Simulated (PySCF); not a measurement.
Input for PySCF, for amino(ethyl)(fluoro)(vinyl)silane with one N–H bond (N4–H11) stretched to about 2.4 times its normal length:
```python
from pyscf import gto, scf, mcscf
import numpy

mol = gto.M(
    atom='''
C     0.936719    1.153999    2.047584
C     1.070792    1.098016    0.732096
Si    0.303714   -0.198058   -0.394767
N     1.532286   -1.302555   -0.879079
F    -0.082792    0.524491   -1.796217
C    -1.317819   -0.931253    0.287263
C    -2.398292    0.117730    0.545055
H     1.401810    1.922992    2.645762
H     0.351937    0.430609    2.593115
H     1.672117    1.856565    0.246193
H     2.700111   -2.623611    0.766133
H     1.410420   -1.822653   -1.732371
H    -1.707112   -1.666214   -0.421041
H    -1.124693   -1.475867    1.213259
H    -2.061655    0.843202    1.282115
H    -3.310875   -0.348589    0.913047
H    -2.632103    0.652266   -0.372252
''',
    basis='sto-3g',
    charge=0,
    spin=0,
    verbose=4,
)

mf = scf.RHF(mol)
mf.kernel()
mc = mcscf.CASSCF(mf, 6, 8)
mc.fix_spin_(ss=0.0)
mc.kernel()
occ = numpy.linalg.eigvalsh(mc.fcisolver.make_rdm1(mc.ci, mc.ncas, mc.nelecas))[::-1]
ss = mc.fcisolver.spin_square(mc.ci, mc.ncas, mc.nelecas)[0]
print('natural occupations', occ.round(4), ' <S^2>', round(ss, 4))
```

**Question.** Estimate the nuclear repulsion energy that CASSCF(8,6)/STO-3G in PySCF returns for this input.

**Answer.** 383.7757 Eh

**Question.** Give the SCF-reference Mulliken (on the basis functions themselves) charges in atom order at the level CASSCF(8,6)/STO-3G.

**Answer.** C1 -0.13, C2 -0.26, Si3 1.09, N4 -0.48, F5 -0.33, C6 -0.29, C7 -0.18, H8 0.06, H9 0.05, H10 0.06, H11 -0.01, H12 0.15, H13 0.05, H14 0.05, H15 0.06, H16 0.06, H17 0.06

**Question.** Predict the SCF-reference HOMO energy from CASSCF(8,6)/STO-3G.

**Answer.** -5.94 eV

**Question.** Give the natural occupations of the active orbitals at the level CASSCF(8,6)/STO-3G.

**Answer.** 2.00, 2.00, 1.88, 1.19, 0.81, 0.12

**Question.** What total energy does CASSCF(8,6)/STO-3G give?

**Answer.** -592.7333 Eh

**Question.** Predict the number of basis functions from CASSCF(8,6)/STO-3G.

**Answer.** 49
